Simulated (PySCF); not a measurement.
This PySCF input asks for the NMR shieldings of `ClC1=COC[Se]1`, C3H3ClOSe; the geometry comes from GFN2-xTB.

```python
import basis_set_exchange as bse
import numpy as np
from pyscf import gto, dft
from pyscf.prop import nmr

atoms = """
Cl    2.662401   -1.331919   -0.171187
C     1.121888   -0.617075   -0.139043
C     0.856330    0.686211   -0.088330
O    -0.436110    1.100389   -0.095294
C    -1.361968    0.073086    0.126390
Se   -0.480019   -1.689919   -0.177932
H     1.575946    1.486495   -0.090903
H    -2.207439    0.198694   -0.555105
H    -1.717467    0.100031    1.166225
"""
names = dict.fromkeys(["Cl", "C", "O", "Se", "H"], "pcSseg-1")
basis = {el: gto.basis.parse(bse.get_basis(n, elements=[el], fmt="nwchem")) for el, n in names.items()}
mol = gto.M(atom=atoms, basis=basis, charge=0, verbose=0)
mf = dft.RKS(mol, xc="PBE0")
mf.grids.level = 2
mf.grids.alignment = dft.numint.BLKSIZE   # the property module wants whole blocks of grid points
mf.conv_tol = 1e-9
mf.kernel()

calc = nmr.RKS(mf)   # GIAO
C = mf.mo_coeff
Co = C[:, mf.mo_occ > 0]
resp = mf.gen_response(singlet=True, hermi=2)
def vind(x):   # induced exchange potential for any number of trial vectors
    d = np.einsum("pi,xij,qj->xpq", C, 2 * x.reshape(-1, C.shape[1], Co.shape[1]), Co, optimize=True)
    return np.einsum("xpq,pi,qj->xij", resp(d - d.transpose(0, 2, 1)), C, Co, optimize=True).ravel()
mo1, _ = nmr.rhf.solve_mo1(calc, with_cphf=vind)
sigma = calc.kernel(mo1)
for i, s in enumerate(sigma):   # ppm
    print("%2d %-2s %9.2f" % (i, mol.atom_pure_symbol(i), np.trace(s) / 3))
```

Question: What does it print?

Answer: 
```
 0 Cl    814.91
 1 C      62.67
 2 C      44.05
 3 O     218.43
 4 C     106.57
 5 Se   1384.79
 6 H      25.67
 7 H      25.69
 8 H      25.54
```

These numbers come from an equivalent density-fitted implementation of the same equations, which agrees with the script to about 0.01 ppm for H and up to a few tenths of a ppm for heavy atoms, so last digits may differ.

Relativistic effects, spin–orbit coupling among them, are left out; they matter for Se and for the light atoms bonded to it.

Size and cost of the density-fitted run: 148 basis functions, 56 s wall time on 1 thread of an Intel Xeon, shared host; peak memory 0.74 GiB.
